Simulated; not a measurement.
Program: an electronic-structure code.

The input (input.yaml):

```yaml
accuracy: low
crystal:
  lattice:
    - [5.105311, 0.0, 0.0]
    - [2.552655, 4.421329, 0.0]
    - [0.0, 0.0, 19.168469]
  atoms:
    - { symbol: Cu, position: [0.1666667, 0.1666667, 0.052169] }
    - { symbol: Cu, position: [0.6666667, 0.1666667, 0.052169] }
    - { symbol: Cu, position: [0.1666667, 0.6666667, 0.052169] }
    - { symbol: Cu, position: [0.6666667, 0.6666667, 0.052169] }
    - { symbol: Cu, position: [-0.1666667, 0.3333333, 0.1609015] }
    - { symbol: Cu, position: [0.3333333, 0.3333333, 0.1609015] }
    - { symbol: Cu, position: [-0.1666667, 0.8333333, 0.1609015] }
    - { symbol: Cu, position: [0.3333333, 0.8333333, 0.1609015] }
    - { symbol: Cu, position: [0.0, 0.0, 0.2696339] }
    - { symbol: Cu, position: [0.5, 0.0, 0.2696339] }
    - { symbol: Cu, position: [0.0, 0.5, 0.2696339] }
    - { symbol: Cu, position: [0.5, 0.5, 0.2696339] }
    - { symbol: Si, position: [0.2485483, 0.0173233, 0.5024769] }
    - { symbol: H, position: [0.2233635, 0.2655247, 0.549742] }
    - { symbol: H, position: [0.2737331, -0.2308781, 0.549742] }
basis:
  ecutwfc: 420.0
kpoints:
  mp_grid: { grid: [3, 3, 1] }
hamiltonian:
  xc: pbe
  dispersion: d3bj
  pseudopotentials: { kind: paw, paw: { folder: soft_1 } }
scf:
  occupations: { method: fermi_dirac, width: 0.05 }
  lower_state_search: "off"
  max_iter: 69
md:
  timestep: 0.75
  n_steps: 25
  ensemble: nve
  initial_velocities: zero
  seed: 590540
  initial_site_velocities:
    - { site: 12, velocity: [0.0, 0.0, -0.008007] }
    - { site: 13, velocity: [0.0, 0.0, -0.008007] }
    - { site: 14, velocity: [0.0, 0.0, -0.008007] }
  constraints: [{ sites: [0, 1, 2, 3] }]
  masses: [{ species: Cu, mass: 0.0 }]
```

Run as:

```bash
$ dft run input.yaml --threads 4 --pin off --max-ram 10240MiB --backend cpu --events-out ev --progress --plain --runs-dir out
```

What happens when this is run?

The input was rejected before any iteration.

```
Error: invalid value for `md.masses[].mass`: must be finite and > 0; got 0 u
```

Cost: the PBE-D3(BJ) dynamics run behind this (15 atoms in its input) lasted 0.03 s of wall time on 4 threads of Arm Neoverse V1. The host was shared, so the time is rough. The program was a development build.
